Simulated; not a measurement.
Values are calculated unless marked as measured or tabulated.
All-electron atom: Sg II in [Rn] 5f14 6d3 7s2.

Level of theory: scalar-relativistic Kohn-Sham, PBE, spin-unpolarised, spherical densities, finite nucleus; Fermi nuclear charge, rms radius 5.97 fm (estimated from 0.836 A^(1/3) + 0.57 fm) (a radial shooting solver on a logarithmic mesh with Libxc functionals).

Energy parts (hartree):
part                        energy
total                  -40454.1159
kinetic                 51249.1172
electron-nucleus      -105728.4853
Hartree                 14639.1268
exchange-correlation     -613.8746

Orbitals (lengths in bohr, moments of r in powers of bohr; r(90%) holds 90 % of the orbital's charge):
orbital  occ.  eigenvalue (hartree)      <r^2>      <r>       <r^4>  r(90%)
1s          2             -6089.724  0.0001702  0.01087   8.798e-08  0.0205
2s          2             -1207.360   0.002493  0.04558  0.00001112  0.0718
2p          6             -941.2097   0.002455  0.04466  0.00001216  0.0734
3s          2             -318.5238    0.01609   0.1184   0.0003926   0.174
3p          6             -246.8532    0.01853   0.1263   0.0005379   0.189
3d         10             -198.0431    0.01569   0.1159   0.0004271   0.179
4s          2             -88.10723    0.07227   0.2530    0.007439   0.362
4p          6             -64.85110    0.08872   0.2796     0.01138   0.403
4d         10             -46.24915    0.09568   0.2886     0.01387   0.425
4f         14             -28.18849    0.08818   0.2762     0.01322   0.421
5s          2             -21.60861     0.2862   0.5059      0.1138   0.712
5p          6             -14.01162     0.3767   0.5794      0.2006   0.821
5d         10              -7.44237     0.4964   0.6616      0.3658   0.957
6s          2              -3.66654      1.301    1.080       2.410    1.53
6p          6              -1.81586      2.094    1.365       6.527    1.96
5f         14              -1.43148     0.8800   0.8614       1.439    1.33
7s          2              -0.52145      8.739    2.791       114.3    4.03
6d          3              -0.43519      5.439    2.158       52.57    3.31

The highest occupied level is 6d at -11.842 eV. The density falls to 0.001 e/bohr^3 at r = 4.45 bohr.

Time and hardware: the calculation behind this needed 0.2 s on one thread (processor not recorded).
